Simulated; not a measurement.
The numbers below are computed, except where a source is named.
Ta4+, configuration [Xe] 4f14 5d1. Level of theory: Dirac Kohn-Sham, PBE, spin-unpolarised, spherical densities, finite nucleus; open shells fill j = l - 1/2 first; Fermi nuclear charge, rms radius 5.3507 fm (a radial shooting solver on a logarithmic mesh with Libxc functionals).

Unscreened Slater integrals over Kohn-Sham orbitals (cm^-1). Large and small components are both included. Empty in this configuration: 5d5/2.

\begin{tabular}{lr}
integral & value \\ \hline
F0(5d3/2,5d3/2) & 115450 \\
F2(5d3/2,5d3/2) & 61008 \\
F0(5d3/2,4f7/2) & 146830 \\
F2(5d3/2,4f7/2) & 36549 \\
G3(5d3/2,4f7/2) & 13137 \\
G5(5d3/2,4f7/2) & 10151 \\
F0(5d3/2,4f5/2) & 147090 \\
F2(5d3/2,4f5/2) & 36013 \\
G1(5d3/2,4f5/2) & 14869 \\
G3(5d3/2,4f5/2) & 12729 \\
F0(5d3/2,5p3/2) & 129840 \\
F2(5d3/2,5p3/2) & 65476 \\
G1(5d3/2,5p3/2) & 79639 \\
G3(5d3/2,5p3/2) & 49349 \\
F0(5d3/2,5d5/2) & 114160 \\
F2(5d3/2,5d5/2) & 60329 \\
G2(5d3/2,5d5/2) & 60281 \\
G4(5d3/2,5d5/2) & 40119 \\
F0(4f7/2,4f7/2) & 317420 \\
F2(4f7/2,4f7/2) & 152020 \\
F4(4f7/2,4f7/2) & 95606 \\
F6(4f7/2,4f7/2) & 68846 \\
F0(4f7/2,4f5/2) & 319870 \\
F2(4f7/2,4f5/2) & 153250 \\
F4(4f7/2,4f5/2) & 96395 \\
G2(4f7/2,4f5/2) & 152700 \\
G4(4f7/2,4f5/2) & 96064 \\
G6(4f7/2,4f5/2) & 69185 \\
F0(4f7/2,5p3/2) & 186390 \\
F2(4f7/2,5p3/2) & 59870 \\
G2(4f7/2,5p3/2) & 27197 \\
G4(4f7/2,5p3/2) & 21762 \\
F0(4f7/2,5d5/2) & 143890 \\
F2(4f7/2,5d5/2) & 34971 \\
F4(4f7/2,5d5/2) & 16772 \\
G1(4f7/2,5d5/2) & 14358 \\
G3(4f7/2,5d5/2) & 12320 \\
G5(4f7/2,5d5/2) & 9551.3 \\
F0(4f5/2,4f5/2) & 322370 \\
F2(4f5/2,4f5/2) & 154540 \\
F4(4f5/2,4f5/2) & 97224 \\
F0(4f5/2,5p3/2) & 186880 \\
F2(4f5/2,5p3/2) & 59221 \\
G2(4f5/2,5p3/2) & 26342 \\
G4(4f5/2,5p3/2) & 21181 \\
F0(4f5/2,5d5/2) & 144130 \\
F2(4f5/2,5d5/2) & 34450 \\
F4(4f5/2,5d5/2) & 16407 \\
G1(4f5/2,5d5/2) & 13751 \\
G3(4f5/2,5d5/2) & 11910 \\
G5(4f5/2,5d5/2) & 9257.9 \\
F0(5p3/2,5p3/2) & 152960 \\
F2(5p3/2,5p3/2) & 82794 \\
F0(5p3/2,5d5/2) & 127880 \\
F2(5p3/2,5d5/2) & 63802 \\
G1(5p3/2,5d5/2) & 76521 \\
G3(5p3/2,5d5/2) & 47440 \\
F0(5d5/2,5d5/2) & 112920 \\
F2(5d5/2,5d5/2) & 59733 \\
F4(5d5/2,5d5/2) & 39758 \\
\end{tabular}

The calculation behind this took 0.16 s on one thread of Intel Xeon Platinum 8488C. The host was shared with other jobs.
